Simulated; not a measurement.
`[SiH3][AsH2]` + `OC(F)(F)F` → `FC(F)(F)O[SiH3]` + `[AsH3]` at 600 K and 1 bar (cleavage of the Si–As bond).

Calculated with an electronic-structure code (gas phase, PBE0-D4/def2-TZVP geometries, no zero-point term in ΔE). CCSD(T)/CBS is the MP2 limit (def2-TZVPP, def2-QZVPP) plus CCSD(T) − MP2 in def2-TZVPP, frozen cores. For As outer-core shells are correlated without core-valence functions, which leaves a few kJ/mol of doubt a bond. Scalar relativity is left out up to krypton. Each species was taken in one conformer, which may not be the lowest.

```
          species  CCSD(T)/CBS energy (Eh)  H − E (kJ/mol)  S (J/(mol·K))
   `[SiH3][AsH2]`              -2527.08228           148.3          356.1
      `OC(F)(F)F`               -413.21409           116.8          349.1
`FC(F)(F)O[SiH3]`               -703.52608           176.2          439.2
         `[AsH3]`              -2236.79077            81.6          254.3
```

H − E and S are ideal-gas, rigid-rotor, harmonic terms from PBE0-D4/def2-TZVP, for one conformer and one mirror image of each species. 1 Eh = 2625.50 kJ/mol, R = 8.31446 J/(mol·K).

**Question.** By hand: ΔE, ΔH, ΔS and ΔG.

**Answer.** ΔE = (-703.52608) + (-2236.79077) − (-2527.08228) − (-413.21409) = -0.02048 Eh = -53.8 kJ/mol. Δ(H − E) = 176.2 + 81.6 − 148.3 − 116.8 = -7.3, so ΔH = -61.1 kJ/mol. ΔS = 439.2 + 254.3 − 356.1 − 349.1 = -11.7 J/(mol·K). ΔG = -61.1 − 600 × (-11.7)/1000 = -54.1 kJ/mol.

**Question.** By hand: the equilibrium constant, and the temperature at which ΔG would vanish if ΔH and ΔS stayed fixed.

**Answer.** log₁₀ K = −ΔG/(RT ln 10) = 4.7. ΔG = 0 at ΔH/ΔS = 5222 K, far beyond where these terms or the molecules hold.

The number of gas molecules stays the same, so ΔS is small and ΔH decides. A doubt of 5 kJ/mol in ΔE shifts log₁₀ K by 0.4 here. Other conformers and mirror images would add mixing entropy, several J/(mol·K) or more a flexible species. Modes under 60 cm⁻¹, often nearly free rotors, make the harmonic entropy too high. These are equilibria of isolated gas molecules and say nothing of rates. Largest T1 diagnostic: 0.012 (customary marks: 0.02 for closed shells, 0.045 for open ones).

Wall times of runs on species here (4 to 9 atoms): PBE0-D4/def2-TZVPP single point (4 runs), 0.35 to 3.1 s each on 2 to 4 threads; MP2/def2-QZVPP single point (3 runs), 6.5 to 19 s each on 2 to 4 threads; PBE0-D4/def2-TZVP relaxation (4 runs), 1.4 to 48 s each on 2 to 4 threads; CCSD(T)/def2-TZVPP single point (4 runs), 0.95 s to 3.4 min each on 2 to 4 threads; PBE0-D4/def2-TZVP vibrational analysis (4 runs), 4.7 s to 2.3 min each on 2 to 4 threads; CCSD(T)/def2-QZVPP single point, 2.5 min on 2 threads. The processor was Arm Neoverse V1 (where recorded). Some hosts were shared, so the times are rough. The program was a development build.
